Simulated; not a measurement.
Reaction (redistribution): `[CH3][SnH2][SiH3]` + `F[CH](F)[AlH][SiH3]` → `[CH3][SnH2][SiH2]F` + `F[CH2][AlH][SiH3]`

Calculated with an electronic-structure code (gas phase, PBE0-D4/def2-TZVP geometries, no zero-point term in ΔE). CBS: MP2 limit from def2 TZ/QZ plus the TZ coupled-cluster correction, frozen cores. DFT in def2-TZVPP. B3LYP here is the variant with VWN-RPA as its local correlation; programs differ in this. Elements past krypton have def2 core potentials. For Sn outer-core shells are correlated without core-valence functions, which leaves a few kJ/mol of doubt a bond. Each species was taken in one conformer, which may not be the lowest. Close contacts that the SMILES don't draw, and that count in the energies: Al···F 1.99 Å in `F[CH](F)[AlH][SiH3]`.

Q: Is it downhill or uphill in electronic energy at CCSD(T)/CBS, and by how much? (Best estimate.)

A: Computed: Downhill: ΔE = -1.84 eV.

Q: What do these levels give: PBE0-D4, ωB97M-V, PBE, r2SCAN, PBE0, B3LYP, MP2/def2-TZVPP, SCS-MP2/def2-TZVPP, CCSD/def2-TZVPP, SCS-MP2/def2-QZVPP, HF/CBS(def2), CCSD/CBS(def2)? (Estimate.)

A: the program gave: PBE0-D4 -1.74, ωB97M-V -1.75, PBE -1.63, r2SCAN -1.68, PBE0 -1.75, B3LYP -1.80, MP2/def2-TZVPP -1.87, SCS-MP2/def2-TZVPP -1.86, CCSD/def2-TZVPP -1.84, SCS-MP2/def2-QZVPP -1.90, HF/CBS(def2) -2.01, CCSD/CBS(def2) -1.90 eV.

Largest T1 diagnostic among the species: 0.014.

From PBE to PBE0 (25 % exact exchange), in def2-TZVPP and without D4, ΔE moves by −0.12 eV. In def2-TZVPP, CCSD(T) changes the Hartree–Fock value by +0.22 eV (the triples alone add +0.07 eV) and MP2 changes it by +0.12 eV.

Wall-clock times of runs on species here (10 to 11 atoms): PBE0-D4/def2-TZVPP single point (4 runs), 2 to 4.1 s each; wB97M-V/def2-TZVPP single point (4 runs), 7 to 16 s each; PBE0-D4/def2-TZVP relaxation (4 runs), 16 to 36 s each; PBE0-D4/def2-TZVP vibrational analysis (2 runs), 2 to 2.8 min each. They ran on 2 to 4 threads of various AMD EPYC and Arm Neoverse processors (where recorded). Some hosts were shared, so the times are rough. The program was a development build.
